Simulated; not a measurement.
Input:

Input:
```yaml
crystal:
  periodic: [false, false, false]
  atoms:
    - {symbol: C, position_ang: [-1.98109723, -0.73785349, -1.25188305]}
    - {symbol: C, position_ang: [-1.57252228, -0.02283271, -0.01000206]}
    - {symbol: C, position_ang: [-2.22176809, 1.28104148, 0.30426393]}
    - {symbol: C, position_ang: [-0.26139087, -0.35185158, 0.61954890]}
    - {symbol: C, position_ang: [0.94353031, 0.34415780, -0.07238206]}
    - {symbol: C, position_ang: [2.24196346, 0.02357112, 0.59509097]}
    - {symbol: C, position_ang: [3.24580563, -0.64192935, 0.03760171]}
    - {symbol: H, position_ang: [-1.63303858, -1.77324730, -1.25587590]}
    - {symbol: H, position_ang: [-1.56990811, -0.26107202, -2.15703995]}
    - {symbol: H, position_ang: [-3.06753407, -0.73962215, -1.37631747]}
    - {symbol: H, position_ang: [-2.04079688, 1.58502834, 1.33791440]}
    - {symbol: H, position_ang: [-1.84495443, 2.09535808, -0.33651120]}
    - {symbol: H, position_ang: [-3.30241257, 1.24198350, 0.14192032]}
    - {symbol: H, position_ang: [-0.26506125, -0.05592392, 1.67403054]}
    - {symbol: H, position_ang: [-0.08536408, -1.43122220, 0.59067434]}
    - {symbol: H, position_ang: [0.98142140, 0.04589595, -1.12281312]}
    - {symbol: H, position_ang: [0.77506373, 1.42584657, -0.05004952]}
    - {symbol: H, position_ang: [2.33651714, 0.35131205, 1.62805113]}
    - {symbol: H, position_ang: [3.19220065, -0.99081835, -0.98791362]}
    - {symbol: H, position_ang: [4.15674139, -0.85933826, 0.58049988]}
basis:
  gaussian:
    orbitals: cc-pVQZ
hamiltonian:
  xc: hf
magnetization: {spin_polarized: true, initial_magnetization: 1}
```

Task: What final total energy does it print?

Result: -272.69826 Eh (HF/cc-pVQZ). The basis has 775 functions.

It need not be the lowest isomer of its formula.
